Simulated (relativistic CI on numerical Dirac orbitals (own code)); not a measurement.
**Electric-dipole transitions in Cm⁶⁰⁺**

Calculated at this level of theory: Dirac-Coulomb-Breit CI, orbitals from a KLI potential per configuration, model QED, unscaled Slater integrals (own radial code, finite nucleus).

Configuration list (outside the closed core [Ar] 3d10): 4s²4p⁶, 4s²4p⁵4d, 4s²4p⁵4f, 4s4p⁶4d, 4s4p⁶4f, 4p⁶4d4f, 4s²4p⁵5s, 4s²4p⁵5p, 4s²4p⁵5d, 4s4p⁶5s, 4s²4p⁵5f, 4s4p⁶5p, 4s²4p⁵5g, 4p⁶4f5s, 4s4p⁶5d, 4s²4p⁵6s, 4s4p⁶5f, 4s²4p⁵6p, 4s4p⁶5g, 4s²4p⁵6d, 4s²4p⁵6f, 4p⁶4d², 4p⁵4d³, 4p⁵4d²4f, 4p⁵4d²5s, 4p⁵4d²5p, 4p⁶4f², 4p⁵4d4f², 4p⁵4f³, 4p⁵4f²5s, 4p⁵4f²5p, 4p⁶4d5s, 4p⁵4d4f5s, 4p⁵4d5s², 4p⁵4d5s5p. Double excitations out of closed p, d and f shells are left out; levels of such configurations are missing from the list, as are those of other unlisted configurations, and high levels can miss mixing partners. These lack a partner that the ground configuration has and come out too high: 4s²4p⁵5d, 4s²4p⁵5f, 4s²4p⁵5g, 4s²4p⁵6s, 4s²4p⁵6p.

| λ vac (nm) | Lower | Upper | A (s⁻¹) | E lower (Ry) | E upper (Ry) |
| --- | --- | --- | --- | --- | --- |
| 0.69515 | 4s²4p⁶ ¹S0 [1] | 4s²4p⁵5d ¹P°1 [58] | 4.04e+13 | 0.000 | 131.088 |
| 0.74128 | 4s²4p⁵4d ³F°2 [14] | 4s²4p⁵5f ³G3 [286] | 3.97e+13 | 45.439 | 168.371 |
| 0.74260 | 4s²4p⁵4d ³P°1 [3] | 4s²4p⁵5f ³D2 [69] | 2.41e+13 | 17.458 | 140.171 |
| 0.74352 | 4s²4p⁵4d ³D°2 [5] | 4s²4p⁵5f ³F3 [70] | 3.14e+13 | 17.805 | 140.366 |
| 0.74412 | 4s²4p⁵4d ³F°3 [4] | 4s²4p⁵5f ³G4 [68] | 3.92e+13 | 17.638 | 140.101 |
| 0.77218 | 4s²4p⁵4d ³F°4 [6] | 4s²4p⁵5f ³G5 [72] | 4.34e+13 | 22.844 | 140.856 |
| 0.77245 | 4s²4p⁵4d ³P°2 [20] | 4s²4p⁵5f ³D3 [312] | 4.05e+13 | 51.132 | 169.103 |
| 0.77272 | 4s²4p⁵4d ¹D°2 [7] | 4s²4p⁵5f ¹F3 [76] | 3.61e+13 | 23.125 | 141.055 |
| 0.77341 | 4s²4p⁵4d ³F°3 [21] | 4s²4p⁵5f ³G4 [318] | 4.33e+13 | 51.404 | 169.229 |
| 0.77540 | 4s²4p⁵4d ³D°3 [8] | 4s²4p⁵5f ³F4 [79] | 3.82e+13 | 23.696 | 141.217 |
| 0.78992 | 4s²4p⁵4d ¹P°1 [9] | 4s²4p⁵5f ¹D2 [75] | 3.40e+13 | 25.589 | 140.952 |
| 0.87738 | 4s²4p⁵4f ³D1 [10] | 4s²4p⁵5g ³F°2 [115] | 6.29e+13 | 43.383 | 147.245 |
| 0.87994 | 4s²4p⁵4f ³D2 [11] | 4s²4p⁵5g ³F°3 [121] | 5.67e+13 | 44.018 | 147.577 |
| 0.88056 | 4s²4p⁵4f ³G4 [12] | 4s²4p⁵5g ³H°5 [120] | 7.49e+13 | 44.038 | 147.526 |
| 0.88094 | 4s²4p⁵4f ³F3 [13] | 4s²4p⁵5g ³G°4 [129] | 6.62e+13 | 44.403 | 147.846 |
| 0.89138 | 4s²4p⁵4f ¹F3 [16] | 4s²4p⁵5g ¹G°4 [133] | 7.07e+13 | 45.812 | 148.043 |
| 0.89141 | 4s²4p⁵4f ³G5 [15] | 4s²4p⁵5g ³H°6 [126] | 7.67e+13 | 45.482 | 147.710 |
| 0.89326 | 4s²4p⁵4f ³F4 [17] | 4s²4p⁵5g ³G°5 [135] | 7.21e+13 | 46.225 | 148.240 |
| 0.89415 | 4s²4p⁵4f ¹D2 [18] | 4s²4p⁵5g ¹F°3 [134] | 6.67e+13 | 46.307 | 148.222 |
| 0.90191 | 4s²4p⁶ ¹S0 [1] | 4s²4p⁵5s ¹P°1 [35] | 2.05e+13 | 0.000 | 101.037 |
| 1.0209 | 4s²4p⁵4d ³F°3 [4] | 4s²4p⁵5p ³D2 [37] | 1.14e+13 | 17.638 | 106.903 |
| 1.9174 | 4s²4p⁶ ¹S0 [1] | 4s²4p⁵4d ³D°1 [19] | 1.21e+13 | 0.000 | 47.527 |
| 2.1501 | 4s²4p⁵4d ¹D°2 [7] | 4s4p⁶4d ¹D2 [25] | 4.11e+12 | 23.125 | 65.509 |
| 2.1746 | 4s²4p⁵4d ³F°3 [4] | 4s4p⁶4d ³D2 [23] | 6.92e+12 | 17.638 | 59.543 |
| 2.1748 | 4s²4p⁵4f ¹F3 [16] | 4s4p⁶4f ¹F°3 [33] | 3.52e+12 | 45.812 | 87.713 |
| 2.1794 | 4s²4p⁵4d ³D°3 [8] | 4s4p⁶4d ¹D2 [25] | 3.12e+12 | 23.696 | 65.509 |
| 2.1797 | 4s²4p⁵4f ³G5 [15] | 4s4p⁶4f ³F°4 [32] | 6.32e+12 | 45.482 | 87.288 |
| 2.1814 | 4s²4p⁵4f ³G4 [12] | 4s4p⁶4f ³F°3 [31] | 6.44e+12 | 44.038 | 85.813 |
| 2.1822 | 4s²4p⁵4d ³F°4 [6] | 4s4p⁶4d ³D3 [24] | 6.18e+12 | 22.844 | 64.603 |
| 2.1824 | 4s²4p⁵4d ³P°1 [3] | 4s4p⁶4d ³D1 [22] | 4.63e+12 | 17.458 | 59.214 |
| 2.1833 | 4s²4p⁵4d ³D°2 [5] | 4s4p⁶4d ³D2 [23] | 2.68e+12 | 17.805 | 59.543 |
| 2.2006 | 4s²4p⁵4d ³D°2 [5] | 4s4p⁶4d ³D1 [22] | 4.21e+12 | 17.805 | 59.214 |
| 2.2192 | 4s²4p⁵4f ³F4 [17] | 4s4p⁶4f ³F°4 [32] | 2.68e+12 | 46.225 | 87.288 |
| 2.2276 | 4s²4p⁵4d ³D°3 [8] | 4s4p⁶4d ³D3 [24] | 2.75e+12 | 23.696 | 64.603 |
| 3.2155 | 4p⁶4d² ³F2 [38] | 4p⁶4d4f ³G°3 [114] | 4.87e+12 | 118.771 | 147.111 |
| 3.3322 | 4p⁶4d² ¹G4 [46] | 4p⁶4d4f ¹H°5 [159] | 2.06e+12 | 124.833 | 152.180 |
| 3.4260 | 4s²4p⁵4d ³D°2 [5] | 4s²4p⁵4f ³F3 [13] | 9.20e+11 | 17.805 | 44.403 |
| 3.4517 | 4s²4p⁵4d ³F°3 [4] | 4s²4p⁵4f ³G4 [12] | 1.11e+12 | 17.638 | 44.038 |
| 3.5612 | 4s²4p⁶ ¹S0 [1] | 4s²4p⁵4d ¹P°1 [9] | 2.74e+12 | 0.000 | 25.589 |
| 3.6045 | 4p⁶4d² ³F4 [54] | 4p⁵4d³ ³F°4 [173] | 2.85e+12 | 130.035 | 155.316 |
| 4.0167 | 4s²4p⁵4d ¹D°2 [7] | 4s²4p⁵4f ¹F3 [16] | 6.23e+11 | 23.125 | 45.812 |
| 4.0254 | 4s²4p⁵4d ³F°4 [6] | 4s²4p⁵4f ³G5 [15] | 7.55e+11 | 22.844 | 45.482 |
| 4.0449 | 4s²4p⁵4d ³D°3 [8] | 4s²4p⁵4f ³F4 [17] | 6.89e+11 | 23.696 | 46.225 |
| 4.2341 | 4s²4p⁵5p ³D2 [37] | 4s²4p⁵5d ³F°3 [50] | 1.92e+12 | 106.903 | 128.425 |
| 4.9034 | 4s²4p⁵5s ³P°2 [34] | 4s²4p⁵5p ³D3 [40] | 1.24e+12 | 100.815 | 119.399 |

Terms are leading LS components. Brackets give the number of a level in order of energy, since labels repeat. The list gives strong lines, with weight on those to low levels, without lines whose two gauges differ by over a factor of 2.5, among the lowest 400 of 2891 levels, so that lines to higher ones, which can be the strongest, are missing. Levels whose partners in the same complex of configurations lie outside the list can be far off, and so can their lines. Rates are taken at the computed energies, electric ones in the length gauge.

At this charge energies of transitions that change n are usually good to better than 1 %, and those within a shell (Δn = 0) to a few per cent.

LS names give the leading component of a level, which can be under half, so a name can repeat, a term be missing and a line seem to break the LS rules.

The run behind this took 4.4 s (wall time) on one thread of Intel Xeon Platinum 8375C (Ice Lake). The host was shared with other jobs, which can slow a run.
